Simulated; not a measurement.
Computed with an electronic-structure code on PBE0-D4/def2-TZVP structures; ΔE is electronic, products minus reactants. CBS: MP2 limit from def2 TZ/QZ plus the TZ coupled-cluster correction, frozen cores. This one scheme is used for every species. Functionals use def2-TZVPP. B3LYP here is the variant with VWN-RPA as its local correlation; programs differ in this. For Br outer-core shells are correlated without core-valence functions, which leaves a few kJ/mol of doubt a bond. Scalar relativity is left out up to krypton.

`B[Si](C)(F)Cl` + HBr → `C[Si](F)(Cl)Br` + BH₃  (cleavage of the Si–B bond)

Q: Is it downhill or uphill in electronic energy at CCSD(T)/CBS, and by how much? (An estimate is asked.)

A: The calculation gave: Downhill: ΔE = -118.9 kJ/mol.

Q: What do these levels give: PBE0-D4, B3LYP-D4, PBE0, B3LYP, HF/def2-TZVPP, SCS-MP2/def2-TZVPP, CCSD/def2-TZVPP, CCSD(T)/def2-TZVPP, MP2/def2-QZVPP, SCS-MP2/def2-QZVPP, MP2/CBS(def2), CCSD/CBS(def2)? (An estimate is asked.)

A: Computed: PBE0-D4 -110.8, B3LYP-D4 -113.8, PBE0 -108.8, B3LYP -109.6, HF/def2-TZVPP -125.3, SCS-MP2/def2-TZVPP -123.3, CCSD/def2-TZVPP -113.7, CCSD(T)/def2-TZVPP -113.6, MP2/def2-QZVPP -130.0, SCS-MP2/def2-QZVPP -126.0, MP2/CBS(def2) -132.2, CCSD/CBS(def2) -119.1 kJ/mol.

Largest T1 diagnostic among the species: 0.011.

The D4 term adds −4.1 kJ/mol with B3LYP and −2.0 kJ/mol with PBE0; it sums over pairs of atoms, weighted by their polarisabilities, and B3LYP, whose exchange is more repulsive, gets the larger term. From PBE to PBE0 (25 % exact exchange), in def2-TZVPP and without D4, ΔE moves by −7.4 kJ/mol.

Wall times of runs on species here (2 to 10 atoms): PBE0-D4/def2-TZVPP single point (4 runs), 0.45 to 3.9 s each; PBE0-D4/def2-TZVP vibrational analysis (3 runs), 3.5 s to 2.5 min each; PBE0-D4/def2-TZVP relaxation (4 runs), 2 to 57 s each; CCSD(T)/def2-TZVPP single point (4 runs), 0.85 s to 3.4 min each. They ran on 2 to 4 threads of AMD EPYC 7R13 or Arm Neoverse V1 (where recorded). Some hosts were shared, and the program was a development build.
